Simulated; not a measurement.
Rn XLIX, 38 electrons, occupied as [Kr] 4d2 (the NIST ground configuration).

Method: scalar-relativistic Kohn-Sham, PBE, spin-polarised, spherical densities, finite nucleus; open shells are filled with parallel spins first (spin-orbit coupling, left out, can overturn this in heavy ions); Fermi nuclear charge, rms radius 5.6915 fm; computed with a radial shooting solver on a logarithmic mesh with Libxc functionals.

Energy parts (hartree):
total: -21923.9698
kinetic: 25353.8368
electron-nucleus: -51373.9115
Hartree: 4417.0753
exchange-correlation: -320.9704

Orbitals (lengths in bohr, moments of r in powers of bohr; <r^-3> diverges for s and p1/2; r(max) is where P^2 peaks):
| orbital | occ. | eigenvalue (hartree) | <r^-3> | <r^2> | r(max) |
|---|---|---|---|---|---|
| 1s up | 1 | -3711.253 | - | 0.0003153 | 0.009128 |
| 1s down | 1 | -3711.252 | - | 0.0003153 | 0.009128 |
| 2s up | 1 | -749.0738 | - | 0.004746 | 0.05341 |
| 2s down | 1 | -748.9677 | - | 0.004746 | 0.05341 |
| 2p up | 3 | -649.0888 | 35880 | 0.004111 | 0.04489 |
| 2p down | 3 | -648.9998 | 35890 | 0.004110 | 0.04489 |
| 3s up | 1 | -248.2333 | - | 0.02976 | 0.1499 |
| 3s down | 1 | -248.1793 | - | 0.02975 | 0.1499 |
| 3p up | 3 | -219.7758 | 8744 | 0.03095 | 0.1508 |
| 3p down | 3 | -219.7151 | 8746 | 0.03092 | 0.1508 |
| 3d up | 5 | -193.2646 | 1031 | 0.02540 | 0.1226 |
| 3d down | 5 | -193.1742 | 1031 | 0.02539 | 0.1226 |
| 4s up | 1 | -114.8820 | - | 0.1189 | 0.3198 |
| 4s down | 1 | -114.5969 | - | 0.1189 | 0.3197 |
| 4p up | 3 | -104.3930 | 2887 | 0.1292 | 0.3328 |
| 4p down | 3 | -104.1128 | 2884 | 0.1293 | 0.3328 |
| 4d up | 2 | -93.89001 | 334.1 | 0.1285 | 0.3265 |
| 4d down | 0 | -93.61019 | 334.0 | 0.1286 | 0.3265 |

The highest occupied level is 4d up at -2554.9 eV. Spin moment in Bohr magnetons: 2. The spin density at the nucleus is -46.60 e/bohr^3 (1s -4.20, 2s -41.64, 3s -6.61, 4s 5.85). The electron density at the nucleus is 4.097e+06 e/bohr^3 (large components only). Summed over all electrons, <r^2> = 1.804 bohr^2, which gives a Langevin (diamagnetic) susceptibility term of -1.43 x 10^-6 cm^3/mol. The density falls to 0.001 e/bohr^3 at r = 0.90 bohr.

Timing: the calculation behind this needed 0.18 s (wall time) on one thread (processor not recorded).
